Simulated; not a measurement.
Results of a calculation; reference values are marked as such.
How relativity changes the ionisation of neutral nobelium ([Rn] 5f14 7s2) to No+ ([Rn] 5f14 7s1). Spin-unpolarised spherical Kohn-Sham, PBE, point nucleus unless stated (finite: rms radius 5.8989 fm), a radial shooting solver on a logarithmic mesh with Libxc functionals. A level marked "c x" has the speed of light scaled by that factor.

| level | E(No) (hartree) | E(No+) (hartree) | IE (eV) | HOMO | <r> HOMO (bohr) |
|---|---|---|---|---|---|
| non-rel. | -32794.5848 | -32794.3779 | 5.628 | 7s | 4.564 |
| scalar-rel. | -36592.4932 | -36592.2402 | 6.885 | 7s | 3.762 |
| scalar-rel., finite nucleus | -36541.6537 | -36541.4015 | 6.864 | 7s | 3.772 |
| Dirac | -36812.0660 | -36811.8120 | 6.913 | 7s1/2 | 3.759 |
| Dirac, finite nucleus | -36759.7157 | -36759.4625 | 6.892 | 7s1/2 | 3.768 |
| Dirac, c x 10 | -32823.4522 | -32823.2451 | 5.635 | 7s1/2 | 4.558 |

NIST Atomic Spectra Database: 6.626 eV (measured). The relativistic part of the total energy of No is -3965 hartree (Dirac, finite nucleus), 12 % of the non-relativistic value. Spin polarisation and multiplet splitting of open shells are left out at every level.

Beside tabulated values, note that relativity, absent from the non-relativistic runs, is large for the heavy elements, and spin-unpolarised runs miss the spin-polarisation part of the exchange energy of open shells, and scalar-relativistic runs lack spin-orbit coupling.

Cost: 12 timed runs behind this took 0.14 to 0.24 s of wall time each (median 0.2 s), on one thread of Arm Neoverse V2. The hosts were shared, so the times are rough.
